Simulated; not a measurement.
CH₂Cl, charge +1, singlet, geometry from GFN2-xTB of the parent state (a state made from the parent by changing its charge); the program with MP2/def2-SV(P).

The program was given this input:
Input:
```yaml
crystal:
  periodic: [false, false, false]
  atoms:
    - {symbol: C, position_ang: [-1.09862696, 0.00303740, -0.02301348]}
    - {symbol: Cl, position_ang: [0.57686873, -0.00159488, 0.01208396]}
    - {symbol: H, position_ang: [-1.60478493, 0.94530203, -0.03926969]}
    - {symbol: H, position_ang: [-1.61022182, -0.93641342, -0.02807665]}
basis:
  gaussian:
    orbitals: def2-SV_P_.json
total_charge: 1
magnetization: {spin_polarized: false}
correlation: {method: mp2}
```
The basis file holds def2-SV(P) in the JSON format of the Basis Set Exchange.

The log (banner, timings and long lists left out):

```
Functional definition: HF
368 factors; integrals over basis functions are off by at most 1.3e-3 eV
mean field evaluation 1: about -13550.0373 eV, gradient 1.5e1 eV
mean field evaluation 2: about -13550.0388 eV, gradient 1.5e1 eV
mean field evaluation 4: about -13550.7195 eV, gradient 2.3e0 eV
mean field evaluation 8: about -13550.7415 eV, gradient 1.5e-3 eV
mean field -13550.74149874 eV, -497.9805650561 hartree, gradient 7.9e-6 eV, S^2 0.000000; 0 other end points of the search recorded, 0 dependent functions left out
6 core orbitals not correlated
reference -13550.74149874 eV, -497.9805650561 hartree; 6, 6 occupied and 24, 24 virtual orbitals, 368 factors
second order -6.63328501 eV of doubles, -0.00000000 eV of singles
Total energy: -13557.37478375 eV, -498.2243337841 hartree
```
